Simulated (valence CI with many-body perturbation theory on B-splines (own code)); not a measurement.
Level structure of Es92+

Calculated by valence CI with perturbative core correlation (CI+MBPT): five valence electrons over a frozen Dirac-Fock core [He], a basis of 11 s, 11 p, 10 d, 8 f, 5 g, 2 h functions for each j, with the one-electron correlation potential Σ1 (screened to all orders), the two-electron term Σ2, the three-electron term Σ3, Breit, model QED; selected single and double excitations, second order for the rest, scaled by the run's own slope (own B-spline code, finite nucleus).

The last digits are not significant, and no measured levels were compared; by estimate large intervals hold to a few tenths of a per cent, small ones and those within an open d or f shell to about a per cent. Among the levels kept, up to 7900 cm⁻¹ of a level comes from second order outside the variational space, and about a tenth of that is noise between levels of different J, which matters for small intervals.

Levels 91 to 135 of 149, with energies above the lowest level, (2s^2 2p1/2^2 2p3/2) J=3/2. "Leading %" is the weight of the configuration and term that name the level; weights of strongly mixed levels are sums over their largest components and can fall short. In the jj column 3d3/2^4 stands for four electrons in 3d with j = 3/2. Lifetimes count E1, E2, E3, M1 and M2 decay at the calculated energies, and are blank where another channel may lead or the interval is too uncertain; long ones can be off by a factor of two.

```
No.  Configuration  Term     J  E (eV)  Leading %   Second component  Lifetime                      Leading jj
 91       2s²2p²5d    ²D   3/2   26242         44   31 % 2s²2p²5d ⁴F   2.17 fs      2s^2 2p1/2^2 5d3/2 (100 %)
 92       2s²2p²5d    ²D   5/2   26329         38   17 % 2s²2p²5d ⁴D    868 as      2s^2 2p1/2^2 5d5/2 (100 %)
 93       2s²2p²5f   ²F°   5/2   26340         43  29 % 2s²2p²5f ⁴G°   1.70 fs      2s^2 2p1/2^2 5f5/2 (100 %)
 94       2s²2p²5f   ²F°   7/2   26378         38  17 % 2s²2p²5f ²G°   1.75 fs      2s^2 2p1/2^2 5f7/2 (100 %)
 95       2s²2p²5g    ²G   7/2   26379         42   27 % 2s²2p²5g ⁴H   3.00 fs      2s^2 2p1/2^2 5g7/2 (100 %)
 96       2s²2p²5g    ²G   9/2   26401         39   17 % 2s²2p²5g ⁴F   3.07 fs      2s^2 2p1/2^2 5g9/2 (100 %)
 97       2s²2p²3s    ⁴P   5/2   27036         66   34 % 2s²2p²3s ²D   2.33 fs          2s^2 2p3/2^2 3s (99 %)
 98       2s²2p²3s    ²P   3/2   27053         55   33 % 2s²2p²3s ²D    735 as          2s^2 2p3/2^2 3s (99 %)
 99       2s²2p²3s    ²S   1/2   27141         66   22 % 2s²2p²3s ⁴P   1.25 fs          2s^2 2p3/2^2 3s (99 %)
100       2s²2p²3p   ²D°   5/2   27234         37  26 % 2s²2p²3p ²F°   38.2 fs       2s^2 2p3/2^2 3p1/2 (98 %)
101       2s²2p²3p   ⁴P°   3/2   27234         28  19 % 2s²2p²3p ⁴S°   37.9 fs       2s^2 2p3/2^2 3p1/2 (98 %)
102       2s²2p²3p   ²P°   1/2   27332         74  18 % 2s²2p²3p ⁴D°   39.3 fs       2s^2 2p3/2^2 3p1/2 (98 %)
103        2s2p³3s   ⁶S°   5/2   27430         50   41 % 2s2p³3s ⁴D°   2.76 fs     2s 2p1/2 2p3/2^2 3s (100 %)
104        2s2p³3s   ⁴D°   7/2   27473        100                      2.20 fs     2s 2p1/2 2p3/2^2 3s (100 %)
105        2s2p³3s   ⁴S°   3/2   27478         49   31 % 2s2p³3s ⁴D°    743 as      2s 2p1/2 2p3/2^2 3s (99 %)
106       2s²2p²6s    ⁴P   1/2   27517         45   33 % 2s²2p²6s ²S   3.47 fs         2s^2 2p1/2^2 6s (100 %)
107        2s2p³3s   ²D°   5/2   27520         76   22 % 2s2p³3s ⁴D°    783 as     2s 2p1/2 2p3/2^2 3s (100 %)
108       2s²2p²6p   ²P°   1/2   27536         48  37 % 2s²2p²6p ⁴D°   4.36 fs      2s^2 2p1/2^2 6p1/2 (100 %)
109        2s2p³3p    ⁶P   3/2   27603         41    20 % 2s2p³3p ⁴D   1.20 fs  2s 2p1/2 2p3/2^2 3p1/2 (100 %)
110        2s2p³3s   ⁴P°   1/2   27603         86   14 % 2s2p³3s ²P°   1.14 fs     2s 2p1/2 2p3/2^2 3s (100 %)
111        2s2p³3p    ⁴F   5/2   27615         29    22 % 2s2p³3p ⁴P    694 as  2s 2p1/2 2p3/2^2 3p1/2 (100 %)
112        2s2p³3s   ⁴P°   3/2   27639         54   43 % 2s2p³3s ²P°    992 as     2s 2p1/2 2p3/2^2 3s (100 %)
113        2s2p³3s   ²S°   1/2   27640         55   44 % 2s2p³3s ⁴D°    567 as     2s 2p1/2 2p3/2^2 3s (100 %)
114        2s2p³3s   ²D°   3/2   27641         84   12 % 2s2p³3s ⁴S°    598 as     2s 2p1/2 2p3/2^2 3s (100 %)
115        2s2p³3p    ²F   7/2   27645         44    33 % 2s2p³3p ⁴F    509 as  2s 2p1/2 2p3/2^2 3p1/2 (100 %)
116        2s2p³3s   ⁴S°   3/2   27652         48   28 % 2s2p³3s ²D°   1.51 fs     2s 2p1/2 2p3/2^2 3s (100 %)
117        2s2p³3s   ²D°   5/2   27655         86   11 % 2s2p³3s ⁴D°   1.33 fs     2s 2p1/2 2p3/2^2 3s (100 %)
118        2s2p³3s   ²P°   1/2   27693         96                      1.22 fs      2s 2p1/2 2p3/2^2 3s (99 %)
119        2s2p³3p    ⁴P   5/2   27722         50    27 % 2s2p³3p ²D    721 as  2s 2p1/2 2p3/2^2 3p1/2 (100 %)
120       2s²2p²6p   ²P°   3/2   27737         36  19 % 2s²2p²6p ⁴D°   9.77 fs      2s^2 2p1/2^2 6p3/2 (100 %)
121       2s²2p²6d    ²D   3/2   27750         44   31 % 2s²2p²6d ⁴F   3.36 fs      2s^2 2p1/2^2 6d3/2 (100 %)
122        2s2p³3p    ⁴D   1/2   27770         72    22 % 2s2p³3p ²P   1.02 fs  2s 2p1/2 2p3/2^2 3p1/2 (100 %)
123        2s2p³3p    ⁴P   1/2   27795         52    26 % 2s2p³3p ²P    422 as  2s 2p1/2 2p3/2^2 3p1/2 (100 %)
124        2s2p³3p    ²P   3/2   27796         29    27 % 2s2p³3p ⁴F    471 as  2s 2p1/2 2p3/2^2 3p1/2 (100 %)
125        2s2p³3p    ²F   5/2   27798         62    17 % 2s2p³3p ²D    670 as  2s 2p1/2 2p3/2^2 3p1/2 (100 %)
126       2s²2p²6d    ²D   5/2   27800         38   17 % 2s²2p²6d ⁴D   1.50 fs      2s^2 2p1/2^2 6d5/2 (100 %)
127        2s2p³3p    ²D   3/2   27804         37    36 % 2s2p³3p ⁴D    468 as  2s 2p1/2 2p3/2^2 3p1/2 (100 %)
128       2s²2p²6f   ²F°   5/2   27807         43  29 % 2s²2p²6f ⁴G°   2.90 fs      2s^2 2p1/2^2 6f5/2 (100 %)
129       2s²2p²6f   ²F°   7/2   27829         38  17 % 2s²2p²6f ²G°   2.98 fs      2s^2 2p1/2^2 6f7/2 (100 %)
130       2s²2p²6g    ²G   7/2   27830         42   27 % 2s²2p²6g ⁴H   5.10 fs      2s^2 2p1/2^2 6g7/2 (100 %)
131       2s²2p²6g    ²G   9/2   27843         39   17 % 2s²2p²6g ⁴F   5.24 fs      2s^2 2p1/2^2 6g9/2 (100 %)
132       2s²2p²6h   ²H°   9/2   27843         42  26 % 2s²2p²6h ⁴I°   7.89 fs      2s^2 2p1/2^2 6h9/2 (100 %)
133       2s²2p²6h   ²H°  11/2   27851         39  18 % 2s²2p²6h ⁴G°   8.00 fs     2s^2 2p1/2^2 6h11/2 (100 %)
134        2s2p³3p    ²P   3/2   27885         39    23 % 2s2p³3p ²D    569 as   2s 2p1/2 2p3/2^2 3p1/2 (99 %)
135        2s2p³3p    ⁴P   1/2   27887         42    33 % 2s2p³3p ²S    760 as  2s 2p1/2 2p3/2^2 3p1/2 (100 %)
```

Where two levels of one J and parity lie close, their mixing, g and order are uncertain.

Timing: a run of the calculation behind this needed 73 s of wall time on one thread of AMD EPYC 9B45 (Zen 5). The host was shared, so the time is rough.
